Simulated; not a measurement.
The same ligand exchange along the group B, Ga, In.

Gas-phase electronic energies from the program, PBE0-D4/def2-TZVP geometries. CBS: MP2 limit from def2 TZ/QZ plus the TZ coupled-cluster correction, frozen cores. Functionals use def2-TZVPP. def2 core potentials past Kr. For Br, Ga, In outer-core shells are correlated without core-valence functions, which leaves a few kJ/mol of doubt a bond. Scalar relativity is left out up to krypton.

```tsv
reaction	PBE-D4 (kJ/mol)
`BC(C)C` + HBr → `BBr` + `CCC`	-93
`C[CH](C)[GaH2]` + HBr → `[GaH2][Br]` + `CCC`	-166
`C[CH](C)[InH2]` + HBr → `[Br][InH2]` + `CCC`	-185
```

Task: Give the CCSD(T)/CBS values in the same order. (An estimate is asked.)

Result: the program gave: -96, -166, -187 kJ/mol.

Largest T1 diagnostic: 0.012, for `C[CH](C)[InH2]`.

Wall times of runs on species here: PBE0-D4/def2-TZVP vibrational analysis (8 runs), 3.5 s to 10 min each. They ran on 2 to 4 threads of various AMD EPYC, Arm Neoverse and Intel Xeon processors (where recorded). Some shared hosts; development build.
